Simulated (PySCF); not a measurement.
Compound: CH₁₁Ge₂NOSi.
Numbering: `[CH3:1][NH:2][Ge@H:3]([GeH3:4])[O:5][SiH3:6]` (hydrogens: H7, H8, H9 on C1; H10 on N2; H11 on Ge3; H12, H13, H14 on Ge4; H15, H16, H17 on Si6)

Method: PBE0-D3(BJ)/def2-SVP geometry optimisation, gas phase (PySCF); density fitting, grid level 1; the optimiser is geomeTRIC in internal coordinates, started from a GFN2-xTB structure.

Step 0: E = -125626.0800 eV
```
atom  x, y, z in Å  |  force x, y, z in eV/Å
C1      2.6365   -1.4196    0.4393   -0.417   0.695  -0.131
N2      2.0174   -0.1039    0.4263    0.111  -0.062   0.346
Ge3     0.7461    0.3380   -0.7931    0.408  -0.414  -0.014
Ge4    -0.2008    2.4660   -0.2772    0.009   0.099   0.051
O5     -0.5285   -0.9001   -0.8522    0.807   0.356  -0.577
Si6    -1.8235   -1.3383    0.0104   -0.126  -0.106   0.074
H7      2.7996   -1.7284   -0.5925    0.190  -0.269  -0.321
H8      3.6011   -1.3713    0.9489    0.340  -0.088   0.096
H9      2.0156   -2.1781    0.9271   -0.123  -0.346   0.125
H10     1.8699    0.2282    1.3707   -0.101   0.212   0.104
H11     1.3819    0.0828   -2.1446    0.196   0.218  -0.407
H12    -1.2626    2.9150   -1.2358   -0.508   0.006  -0.610
H13     0.8119    3.5727   -0.2535    0.677   0.423  -0.051
H14    -0.8496    2.5068    1.0791   -0.247  -0.225   0.672
H15    -1.3859   -1.9731    1.2600   -0.063  -0.331   0.540
H16    -2.5101   -2.2620   -0.8850   -0.674  -0.497  -0.076
H17    -2.6276   -0.1504    0.3346   -0.479   0.330   0.181
```

Step 1: E = -125626.3018 eV
```
atom  x, y, z in Å  |  force x, y, z in eV/Å
C1      2.6821   -1.3760    0.4466    0.070  -0.135   0.044
N2      2.0073   -0.0992    0.4596   -0.139   0.046  -0.144
Ge3     0.7804    0.3277   -0.8214   -0.174  -0.175  -0.034
Ge4    -0.1575    2.5067   -0.2767   -0.077   0.149   0.037
O5     -0.5635   -0.8889   -0.8808    0.162   0.163  -0.013
Si6    -1.8844   -1.3658   -0.0088   -0.002   0.041   0.032
H7      2.8947   -1.6785   -0.5927    0.004   0.036   0.046
H8      3.6550   -1.3188    0.9677   -0.046   0.004  -0.027
H9      2.1015   -2.2006    0.9072    0.036   0.038  -0.030
H10     1.7901    0.2304    1.3950   -0.001  -0.007  -0.008
H11     1.4537    0.1720   -2.2087   -0.109  -0.005   0.226
H12    -1.2601    2.8926   -1.2981    0.166  -0.064   0.156
H13     0.9421    3.6049   -0.2801   -0.168  -0.193  -0.008
H14    -0.7917    2.4456    1.1416    0.104   0.007  -0.214
H15    -1.4916   -2.0524    1.2672    0.020   0.056  -0.035
H16    -2.7173   -2.3263   -0.7986    0.108   0.061  -0.038
H17    -2.7492   -0.1892    0.3437    0.046  -0.023   0.011
```

Problem. Estimate the geometry and energy of step 2. (The exact step hangs on the optimiser's Hessian estimate; all steps are aligned on step 1, rigid shifts and turns removed.)

Solution. E = -125626.3196 eV, largest force 0.072 eV/Å
```
atom  x, y, z in Å  |  force x, y, z in eV/Å
C1      2.6865   -1.3775    0.4448    0.037  -0.003   0.013
N2      1.9917   -0.1090    0.4606   -0.036  -0.027  -0.005
Ge3     0.7705    0.3215   -0.8169   -0.059   0.000   0.042
Ge4    -0.1672    2.4918   -0.2781    0.001   0.001  -0.001
O5     -0.5633   -0.8814   -0.8839    0.018   0.010  -0.065
Si6    -1.8794   -1.3441   -0.0047   -0.030  -0.014   0.029
H7      2.9155   -1.6638   -0.5940    0.007   0.011  -0.002
H8      3.6520   -1.3075    0.9747   -0.006   0.003   0.002
H9      2.1172   -2.2154    0.8909   -0.007   0.010  -0.006
H10     1.7674    0.2135    1.3966    0.016  -0.009   0.008
H11     1.4394    0.1629   -2.1884    0.023  -0.006  -0.021
H12    -1.2593    2.8715   -1.2913   -0.005  -0.006   0.000
H13     0.9251    3.5751   -0.2860    0.008  -0.002  -0.006
H14    -0.7935    2.4339    1.1278    0.004   0.001   0.006
H15    -1.4782   -2.0284    1.2665    0.003   0.021   0.008
H16    -2.7010   -2.2954   -0.8093    0.015   0.009  -0.015
H17    -2.7323   -0.1635    0.3532    0.012   0.002   0.014
```

The energy changes by -0.0178 eV. The first-order estimate −F·Δx gives -0.0326 eV and the mean of the old and new forces, exact on a quadratic surface, -0.0175 eV. The step makes an angle of 62° with the force vector and moves no atom by more than 0.037 Å.

The cost below is that of the whole optimisation. On one thread, AMD EPYC 7R43 (x86_64) (shared host), this took 3.4 min and 0.90 GiB of memory at its peak.
